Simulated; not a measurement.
A set of 12 reactions (redistribution), with CCSD(T)/CBS values in kJ/mol:

| reaction | ΔE |
| --- | --- |
| `O[B](Cl)[GaH2]` + `CC(C)O[SiH3]` → `[SiH3][GaH2]` + `CC(C)OB(O)Cl` | -68.0 |
| `C=C[N]([GeH3])[SiH2]Cl` + `BN(C)[SiH3]` → `CN([SiH3])[SiH2]Cl` + `B[N]([GeH3])C=C` | -1.1 |
| `[Cl][GaH2]` + `O=C(O)[CH2][GeH3]` → `O=[C](O)[GaH2]` + `Cl[CH2][GeH3]` | 202.7 |
| `NBO[SiH2]F` + `BCBC` → `BCBN` + `CBO[SiH2]F` | -15.1 |
| `C[NH][Ga]([Cl])[Cl]` + `S[Si]Br` → `C[NH][Ga]([SH])[Cl]` + `Cl[Si]Br` | 6.4 |
| `O[SiH2]O[SiH2]Cl` + `CBC(C)C` → `CB[SiH2]O` + `CC(C)O[SiH2]Cl` | 218.2 |
| `C[O][Cd][Cl]` + `C[S][Zn][OH]` → `C[S][Cd][Cl]` + `C[O][Zn][OH]` | -29.3 |
| `C=C(C)[TeH]` + `BN[SiH2]CO` → `OC[SiH2][TeH]` + `BNC(=C)C` | -12.1 |
| `[CH3][Al]([F])[CH2]F` + `[CH2]1[S][GaH]1` → `F[CH2][AlH][F]` + `[CH3][Ga]1[CH2][S]1` | 10.7 |
| `OCO[SiH3]` + `O[SiH2][Si](F)(Cl)Cl` → `F[Si]([SiH3])(Cl)Cl` + `OCO[SiH2]O` | -47.0 |
| `N[SiH]1NC[SiH2]1` + `CB(O)[SiH3]` → `[SiH3][SiH]1NC[SiH2]1` + `CB(N)O` | -65.1 |
| `B[Se]CC` + `NC(O)S[SiH3]` → `B[Se]C(N)O` + `CCS[SiH3]` | 11.7 |

Gas-phase electronic energies from the program, PBE0-D4/def2-TZVP geometries. CCSD(T)/CBS is the MP2 limit (def2-TZVPP, def2-QZVPP) plus CCSD(T) − MP2 in def2-TZVPP, frozen cores. This one scheme is used for every species. Functionals use def2-TZVPP. B3LYP here is the variant with VWN-RPA as its local correlation; programs differ in this. def2 core potentials past Kr. For Br, Cd, Ga, Ge, Se, Te outer-core shells are correlated without core-valence functions, which leaves a few kJ/mol of doubt a bond. Scalar relativity is left out up to krypton. One conformer a species, not always the lowest.

Question: Give the mean, mean absolute and largest difference (level minus CCSD(T)/CBS, kJ/mol) for: PBE-D4, r2SCAN-D4, B3LYP-D4, ωB97M-V, r2SCAN, PBE0, B3LYP, HF/def2-TZVPP, MP2/def2-TZVPP, SCS-MP2/def2-TZVPP, MP2/def2-QZVPP, SCS-MP2/def2-QZVPP, HF/CBS(def2), MP2/CBS(def2). (Best estimate.)

Answer: the program gave:
```tsv
level	mean	mean absolute	largest
PBE-D4	-5.2	7.6	-24.6
r2SCAN-D4	-1.1	5.1	-13.6
B3LYP-D4	-1.2	3.1	-7.5
ωB97M-V	0.0	2.2	8.1
r2SCAN	-1.0	5.0	-13.6
PBE0	-3.4	5.9	-19.9
B3LYP	-1.3	3.5	-9.7
HF/def2-TZVPP	3.8	6.1	24.9
MP2/def2-TZVPP	1.5	2.7	10.0
SCS-MP2/def2-TZVPP	1.9	2.6	8.6
MP2/def2-QZVPP	1.8	2.8	12.6
SCS-MP2/def2-QZVPP	2.3	3.0	8.2
HF/CBS(def2)	4.5	6.0	23.8
MP2/CBS(def2)	1.7	2.9	13.2
```

The largest T1 diagnostic in the set is 0.017, for `C[O][Zn][OH]` (customary mark 0.02).

CCSD(T)/CBS is a level of theory with its own doubt, and the functionals carry their triple-zeta basis error, so these figures describe this set and don't rank the functionals.

Wall times of runs on species here (3 to 16 atoms): PBE-D4/def2-TZVPP single point (48 runs), 0.5 to 11 s each on 2 to 4 threads, plus one NVIDIA H100 GPU for 4 of the runs; r2SCAN-D4/def2-TZVPP single point (48 runs), 1.2 to 20 s each on 2 to 4 threads, plus one NVIDIA H100 GPU for 4 of the runs; CCSD(T)/def2-QZVPP single point (5 runs), 14 to 39 s each on 2 to 4 threads, plus one NVIDIA H100 GPU for 3 of the runs; PBE0-D4/def2-TZVP vibrational analysis (29 runs), 6 s to 6.8 min each on 2 to 4 threads, plus one NVIDIA H100 GPU for one of the runs. They ran on various AMD EPYC, Arm Neoverse and Intel Xeon processors (where recorded). Some hosts and some GPUs were shared, so the times are rough. The program was a development build.
